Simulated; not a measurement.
Species: Po65+. Configuration: [Ar] 3d1. All-electron calculation, non-relativistic Kohn-Sham, LB94 model potential, spin-polarised, spherical densities, point nucleus; open shells are filled with parallel spins first (spin-orbit coupling, left out, can overturn this in heavy ions); relativity is left out, which matters for an element this heavy. Program: a radial shooting solver on a logarithmic mesh with Libxc functionals.

Radial electron density D(r) = 4 pi r^2 rho(r):

```
   r/bohr * D(r) (the largest magnitude, 138, reaches the edge; | marks zero)
 0.001277 |  *
 0.001585 |   *
 0.001983 |     *
 0.002461 |        *
 0.003055 |           *
 0.003791 |               *
 0.004705 |                    *
 0.005886 |                           *
 0.007306 |                                 *
 0.009067 |                                      *
  0.01125 |                                         *
  0.01397 |                                          *
  0.01747 |                                         *
  0.02169 |                                       *
  0.02691 |                                       *
   0.0334 |                                            *
  0.04179 |                                                   *
  0.05186 |                                                      *
  0.06437 |                                               *
  0.07989 |                                  *
  0.09915 |                        *
    0.124 |                        *
    0.154 |                           *
   0.1911 |                     *
   0.2371 |          *
   0.2943 |  *
   0.3682 *
    0.457 *
   0.5672 *
```

D(r) has 3 maxima, at r = 0.0134, 0.0502, 0.152 bohr, and minima at 0.0237, 0.109 bohr, inside which lie 1.97, 10.66 electrons.

The calculation behind this needed 0.07 s of wall time on one thread (processor not recorded).
